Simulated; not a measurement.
All-electron atom: N II in [He] 2s2 2p2. Calculated with a radial shooting solver on a logarithmic mesh with Libxc functionals: scalar-relativistic Kohn-Sham, PBE, spin-polarised, spherical densities, point nucleus; open shells are filled with parallel spins first.

Radial electron density D(r) = 4 pi r^2 rho(r):

r (bohr)  D(r) (e/bohr)    spin D(r)
0.008852         0.1826   -0.0000279
0.009822         0.2217   -0.0000334
0.0109           0.2688   -0.0000398
0.01209          0.3254   -0.0000471
0.01342          0.3931   -0.0000553
0.01489          0.4740   -0.0000642
0.01652          0.5703   -0.0000736
0.01833          0.6843   -0.0000828
0.02034          0.8189   -0.0000908
0.02257          0.9770   -0.0000959
0.02504           1.162   -0.0000955
0.02779           1.376   -0.0000852
0.03083           1.623   -0.0000588
0.03421           1.905  -0.00000671
0.03766           2.199    0.0000762
0.04179           2.556     0.000223
0.04637           2.951     0.000456
0.05145           3.384     0.000819
0.05709           3.851      0.00137
0.06335           4.346      0.00219
0.07029           4.858      0.00340
0.07799           5.374      0.00515
0.08654           5.879      0.00767
0.09603           6.349       0.0112
0.1066            6.762       0.0163
0.1182            7.093       0.0233
0.1312            7.315       0.0329
0.1456            7.405       0.0459
0.1615            7.344       0.0635
0.1792            7.124       0.0868
0.1989            6.746        0.117
0.2207            6.226        0.156
0.2448            5.595        0.206
0.2717            4.895        0.268
0.3015            4.181        0.343
0.3345            3.510        0.433
0.3712            2.939        0.539
0.4118            2.510        0.659
0.457             2.251        0.792
0.5071            2.167        0.936
0.5626            2.240         1.08
0.6243            2.429         1.23
0.6927            2.678         1.35
0.7686            2.925         1.44
0.8529            3.110         1.50
0.9464            3.186         1.50
1.042             3.136         1.45
1.156             2.946         1.35
1.283             2.634         1.21
1.423             2.235         1.03
1.579             1.794        0.836
1.752             1.360        0.645
1.944            0.9698        0.470
2.157            0.6487        0.323
2.394            0.4056        0.209
2.656            0.2361        0.127
2.947            0.1271       0.0720
3.27            0.06281       0.0377
3.629           0.02823       0.0180
4.026           0.01143      0.00774
4.468          0.004130      0.00297
4.957          0.001317      0.00100

D(r) has 2 maxima, at r = 0.147, 0.954 bohr, and minima at 0.507 bohr, inside which lie 2.16 electrons.

Run time: the run behind this took 0.08 s on one thread (processor not recorded).
